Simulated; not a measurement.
Series CuX(NH3): PBE0-D4/def2-TZVPD single points on relaxed structures, gas phase. Core potentials for I, no spin–orbit coupling. A negative affinity means that the extra electron isn't bound at that geometry and level; within about 0.2 eV of zero the sign isn't settled. Binding counts from free atoms in the multiplicity of their measured ground term, without zero-point energy. Singlets are spin-restricted. Names give formal oxidation states. The structures are stationary points that may keep the symmetry of their start. Remarks come from the PBE and PBE0 runs and from stability tests at other levels; not every state was tested. A HOMO above zero means that the electron is unbound at that level and held by the basis, or that self-interaction error raises the level; the energy of removing that electron tells which.

```csv
species,atoms,state,geometry,HOMO (eV),LUMO (eV),gap (eV),vertical EA (eV),binding per atom (eV),point group (within 0.1 Å),remarks
Cu(NH3)F (CuNFH3),6,singlet,PBE-D4/def2-TZVP,-6.45,-1.13,5.33,-0.12,3.10,C3v,HOMO above zero (-1 doublet)
Cu(NH3)(CN) (CH3CuN2),7,singlet,r2SCAN-D4/def2-SVP,-7.21,-1.36,5.85,0.19,3.80,C3v,HOMO above zero (-1 doublet)
Cu(NH3)(OH) (CuNOH4),7,singlet,r2SCAN-D4/def2-TZVP,-5.84,-0.94,4.91,-0.26,3.15,–,HOMO above zero (-1 doublet)
Cu(NH3)(NH2) (CuN2H5),8,singlet,r2SCAN-D4/def2-TZVP,-5.07,-0.81,4.26,-0.35,3.08,–,HOMO above zero (-1 doublet)
Cu(NH3)(NCS) (CH3CuN2S),8,singlet,PBE-D4/def2-SVP,-5.73,-1.49,4.24,0.32,3.77,–,HOMO above zero (-1 doublet)
Cu(NH3)Me (CH6CuN),9,singlet,PBE0-D4/def2-TZVP,-5.43,-0.74,4.68,-0.38,3.30,–,HOMO above zero (-1 doublet)
Cu(NH3)(SiH3) (CuSiNH6),9,singlet,PBE0-D4/def2-TZVP,-5.92,-0.98,4.94,-0.10,2.92,C3,HOMO above zero (-1 doublet)
Cu(NH3)(vinyl) (C2H6CuN),10,singlet,PBE-D4/def2-SVP,-5.63,-0.89,4.73,-0.23,3.62,–,HOMO above zero (-1 doublet)
```

**Question.** Estimate the rows for Cu(NH3)Br (CuBrNH3) (singlet, PBE0-D4/def2-TZVP geometry); Cu(NH3)I (CuINH3) (singlet, PBE-D4/def2-TZVP geometry); Cu(NH3)H (CuNH4) (singlet, r2SCAN-D4/def2-TZVP geometry); Cu(NH3)(SMe) (CH6CuNS) (singlet, PBE0-D4/def2-SVP geometry).

**Answer.** 
```
               species  atoms    state             geometry  HOMO (eV)  LUMO (eV)  gap (eV)  vertical EA (eV)  binding per atom (eV)  point group (within 0.1 Å)                       remarks
   Cu(NH3)Br (CuBrNH3)      6  singlet    PBE0-D4/def2-TZVP      -6.46      -1.20      5.26             -0.01                   2.98                         C3v  HOMO above zero (-1 doublet)
     Cu(NH3)I (CuINH3)      6  singlet     PBE-D4/def2-TZVP      -6.09      -1.25      4.84              0.07                   2.90                         C3v  HOMO above zero (-1 doublet)
      Cu(NH3)H (CuNH4)      6  singlet  r2SCAN-D4/def2-TZVP      -5.69      -0.76      4.93             -0.42                   2.78                         C3v  HOMO above zero (-1 doublet)
Cu(NH3)(SMe) (CH6CuNS)     10  singlet     PBE0-D4/def2-SVP      -5.04      -1.07      3.97             -0.06                   3.35                           –  HOMO above zero (-1 doublet)
```

The gap (eV) runs from 3.97 (Cu(NH3)(SMe)) to 5.85 (Cu(NH3)(CN)). The vertical EA (eV) runs from -0.42 (Cu(NH3)H) to 0.32 (Cu(NH3)(NCS)).

Cost: 48 of the runs behind this (inputs of 6 to 10 atoms) needed 0.8 to 16 s of wall time each (median 3.2 s), on 2 to 4 threads of various AMD EPYC, Arm Neoverse and Intel Xeon processors. Among them: PBE0-D4/def2-TZVP single point (12 runs, 6 to 10 atoms), 0.8 to 7 s each on 2 to 4 threads; PBE0-D4/def2-TZVPD single point (24 runs, 6 to 10 atoms), 0.85 to 16 s each on 2 to 4 threads; PBE0-D4/def2-TZVP relaxation (3 runs, 6 to 9 atoms), 6 to 8.5 s each on 4 threads; r2SCAN-D4/def2-TZVP relaxation (3 runs, 6 to 8 atoms), 4.5 to 11 s each on 4 threads; PBE-D4/def2-SVP relaxation (2 runs, 8 to 10 atoms), 10 to 12 s each on 2 to 4 threads; PBE0-D4/def2-SVP relaxation (10 atoms), 12 s on 4 threads. Launch command of the longest: `dft run in.yaml --threads 2 --pin off --events-out ev --progress --plain --max-ram 32768MiB --backend cpu`. Each time covers all that its run computed. The hosts were shared, so the times are rough. The program was a development build.
